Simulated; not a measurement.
Values are calculated unless marked as measured or tabulated.
All-electron atom: Ac85+ in [He] 2s2.

Code: a radial shooting solver on a logarithmic mesh with Libxc functionals. Model: scalar-relativistic Kohn-Sham, LDA (Slater exchange, VWN5 correlation), spin-polarised, spherical densities, finite nucleus; Fermi nuclear charge, rms radius 5.6697 fm.

Energy parts (eV):
part                      energy
total                 -302808.82
kinetic                390848.07
electron-nucleus      -698441.68
Hartree                  6921.38
exchange-correlation    -2136.58

Orbitals (lengths in bohr, moments of r in powers of bohr):
\begin{tabular}{lrrrr}
orbital & occ. & eigenvalue (eV) & <r^4> & <1/r> \\ \hline
1s & 2 & -118532.7 & 2.295e-07 & 115.9 \\
2s & 2 & -29764.85 & 0.00002748 & 28.38 \\
\end{tabular}

The highest occupied level is 2s at -29765 eV. The electron density at the nucleus is 5.155e+06 e/bohr^3 (large components only). Summed over all electrons, <r^2> = 0.008576 bohr^2, which gives a Langevin (diamagnetic) susceptibility term of -0.00679 x 10^-6 cm^3/mol. For comparison, the ionisation energy in NIST's Atomic Spectra Database is 29850 eV (theoretical). In exact Kohn-Sham theory the highest level is minus the ionisation energy, but local and semilocal functionals leave it too shallow, through self-interaction and a potential that decays too fast; potentials with the right tail come closer.

Beside tabulated values, note that scalar-relativistic runs lack spin-orbit coupling.

Run time: the run behind this took 0.04 s of wall time on one thread (processor not recorded).
